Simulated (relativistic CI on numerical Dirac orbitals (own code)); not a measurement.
Radial parameters of Th LIV

Method of calculation: Dirac-Coulomb-Breit CI, separate exchange-only KLI orbitals for each configuration, model QED, unscaled Slater integrals (own radial code, finite nucleus).

Slater integrals F^k, G^k are unscaled and averaged over j, outside the closed core [Ar] 3d10; ζ comes from projecting the Hamiltonian with its Breit term on Σ l·s of the shell.

- 4s2 4p6 4d: ζ(4d) = 174670 cm⁻¹; <r>(4d) = 0.3124, <r^2>(4d) = 0.1117 (bohr units).
- 4s2 4p6 4f: ζ(4f) = 35959 cm⁻¹; <r>(4f) = 0.2861, <r^2>(4f) = 0.09217 (bohr units).
- 4s2 4p5 4d2: ζ(4p) = 1.4233e+06, F^2(4d,4d) = 318720, F^4(4d,4d) = 217340, F^2(4p,4d) = 317520, G^1(4p,4d) = 389800, G^3(4p,4d) = 250550, ζ(4d) = 174150 cm⁻¹; <r>(4p) = 0.3138, <r^2>(4p) = 0.1118, <r>(4d) = 0.3124, <r^2>(4d) = 0.1118 (bohr units).

(1) Give the Racah parameters of the d shell in 4s2 4p5 4d2.

Averages of the first 10 configurations, taken without configuration mixing, which lowers the lowest level and can move excited configurations by several eV; other configurations of the list can lie among them:

```
Configuration  Parity  States  Average energy above the lowest level (eV)
   4s2 4p6 4d    even      10                                        34.8
   4s2 4p6 4f     odd      14                                       327.9
  4s2 4p5 4d2     odd     270                                       378.0
4s2 4p5 4d 4f    even     840                                       668.0
   4s 4p6 4d2    even      90                                       717.2
 4s 4p6 4d 4f     odd     280                                      1007.4
   4s2 4p6 5s    even       2                                       933.1
   4s2 4p6 5p     odd       6                                      1082.9
      4p6 4d3    even     120                                      1405.6
      4p5 4d4     odd    1260                                      1744.6
```

Answers

(1) B = F²/49 − 5F⁴/441 = 4040 cm⁻¹ and C = 35F⁴/441 = 17249 cm⁻¹.

Run time: the calculation behind this took 1.7 s of wall time on one thread of Arm Neoverse V1. The host was shared with other jobs.
